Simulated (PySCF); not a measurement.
## Spinor energies of Th⁷⁶⁺ (thorium, charge +76)

Start: [Ne] 3s2 3p2; 3p1/2 filled at m_j = -1/2, +1/2. Calculated with PySCF 2.14 in an uncontracted even-tempered set (17 s from 30 bohr⁻², ratio 2.4; 15 p from 39 bohr⁻², ratio 2.4; 4 d from 130 bohr⁻², ratio 2.6; 4 f from 190 bohr⁻², ratio 2.6): generalised Hartree-Fock with the X2C-1e Hamiltonian and a Gaussian nucleus; one run each with spin-orbit coupling (SO) switched off, then screened by Boettger's factors.

```
spinor shell  electrons  ε, spin-free (eV)  ε, screened SO (eV)  weight of nominal j (screened SO)  rms radius, screened SO (bohr)
       1s1/2          2          -117493.3            -117396.9                              1.000                          0.0158
       2s1/2          2           -27448.4             -27409.6                              1.000                          0.0631
       2p1/2          2           -24147.6             -26724.8                              1.000                          0.0529
       3s1/2          2           -11049.9             -11035.3                              1.000                           0.153
       3p1/2          2           -10134.3             -10802.5                              1.000                           0.143
```

Question: Where does 2p3/2 lie, and what is the 2p spin-orbit splitting (screened SO)?

Answer: At -23187.7 eV, 3537.1 eV above 2p1/2.

```
   quantity     spin-free   screened SO
E (hartree)  -18782.14890  -18888.46193
        M_J             0             0
       ⟨J²⟩         2.000         0.000
       ⟨L²⟩         2.000         1.376
       ⟨S²⟩         2.000         1.376
```

Breit and QED terms are absent; they matter most for the inner s and p1/2 levels.

Densities and radii are taken from the X2C orbitals without a picture-change correction, which distorts them close to the nucleus.

Without spin-orbit coupling the j labels of p, d and f shells carry no meaning; the spin-free column gives the mean over the occupied spinors of each nl shell.

Of two timed runs behind this, the shorter took 4.5 s of wall time and the longer 8.4 s, on one thread of Arm Neoverse V1. The hosts were shared with other jobs. Work shared with other runs, such as the integrals, isn't counted.
